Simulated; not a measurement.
Reaction (ligand exchange at a B–C bond): `BC[SiH2]Cl` + `C[SiH2]N` → `BN[SiH2]C` + `C[SiH2]Cl`

Calculated with an electronic-structure code (gas phase, PBE0-D4/def2-TZVP geometries, no zero-point term in ΔE). CBS: MP2 limit from def2 TZ/QZ plus the TZ coupled-cluster correction, frozen cores. This one scheme is used for every species. Functionals use def2-TZVPP. Each species was taken in one conformer, which may not be the lowest.

| level | ΔE (kcal/mol) |
| --- | --- |
| ωB97X-V | -30.4 |
| ωB97M-V | -30.6 |
| PBE0 | -30.2 |
| CCSD/def2-TZVPP | -30.8 |

Question: What does CCSD(T)/CBS give? (Estimate.)

Answer: Computed: -30.5 kcal/mol. The listed levels differ from it by 0.1, -0.1, 0.3, -0.3 kcal/mol.

Largest T1 diagnostic among the species: 0.012.

Leaving LDA and LC-ωPBE aside and taking each functional with its dispersion term where it has one, the values, not all of them listed here, spread over 1.5 kcal/mol, from CAM-B3LYP-D4 to revPBE-D4. LDA lies −1.0 kcal/mol from PBE without D4. At CCSD(T), def2-SVP lies −4.6 kcal/mol from the extrapolated value and def2-TZVPP −0.5 kcal/mol.

CCSD(T)/CBS has its own doubt, a few kJ/mol and more with outer-core shells, so smaller differences from it don't rank the levels.

Wall-clock times of runs on species here (8 to 12 atoms): revPBE-D4/def2-TZVPP single point (4 runs), 2.1 to 4.3 s each; PBE0-D4/def2-TZVP vibrational analysis (4 runs), 74 s to 3.8 min each. They ran on 2 threads of Arm Neoverse V1 (where recorded). Some hosts were shared, and the program was a development build.
